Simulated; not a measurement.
The oganesson ion Og6+ is in [Rn] 5f14 6d10 7s2. Method: scalar-relativistic Kohn-Sham, BLYP, spin-polarised, spherical densities, finite nucleus; Fermi nuclear charge, rms radius of each element as measured or else 0.836 A^(1/3) + 0.57 fm; computed with a radial shooting solver on a logarithmic mesh with Libxc functionals. Open shells are filled with parallel spins first. One electron is removed from 7s, 6d, 6p, 5f in turn, with full relaxation. Which removal costs least, and what does each cost?

Answer. 7s 94.108 eV; 6d 106.86 eV; 6p 184.97 eV; 5f 232.42 eV. The 7s electron leaves first.

Run times: 5 timed runs behind this took 0.29 s of wall time each, on one thread (processor not recorded).
